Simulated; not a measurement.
Molecule: C$_{3}$H$_{11}$GaO, charge 0, multiplicity 1. SMILES: O.[CH3][Ga]([CH3])[CH3]
Structure (B3LYP-D3(BJ)/def2-TZVP minimum search):
```xyz
16

Ga     0.0481     0.0665    -0.2484
C     -0.1561     2.0469    -0.2810
C      1.8828    -0.7306    -0.1507
C     -1.4570    -1.0871    -0.8926
H      0.0267     2.4308    -1.2882
H      0.5548     2.5321     0.3903
H     -1.1644     2.3485     0.0085
H      2.3727    -0.6674    -1.1260
H      1.8608    -1.7875     0.1273
H      2.5207    -0.1968     0.5585
H     -1.4951    -1.0802    -1.9851
H     -1.3412    -2.1293    -0.5839
H     -2.4264    -0.7249    -0.5404
O     -0.4035    -0.3091     1.9652
H     -1.1457    -0.9244     2.0145
H      0.3569    -0.7640     2.3483
```
Charge 0, spin multiplicity 1.

Property: atomisation energy (electronic, to ground-state atoms), in kcal/mol. Valence correlation only, unless marked. Open shells are spin-unrestricted. No spin-orbit coupling. Frozen are the shells of the preceding noble gas and the d and f shells that filled before the atom's block. Non-relativistic. The coupled-cluster limit lacks core correlation, which all-electron functionals hold. CBS(X,Y): correlation extrapolated as X^-3; Hartree-Fock from the larger set.

| level | program | atomisation energy (kcal/mol) |
|---|---|---|
| HF/aug-cc-pVQZ | unnamed code | 1005.1 |
| PBE/def2-TZVPD | unnamed code | 1349.9 |
| PBE0/def2-SVP | unnamed code | 1343.1 |
| PBE0-D4/def2-TZVP | unnamed code + dftd4 | 1341.8 |

Q: What does CCSD(T)/CBS(cc-pVTZ,cc-pVQZ) give?

A: 1347.1 kcal/mol, so PBE0-D4/def2-TZVP differs from it by -5.3 kcal/mol.
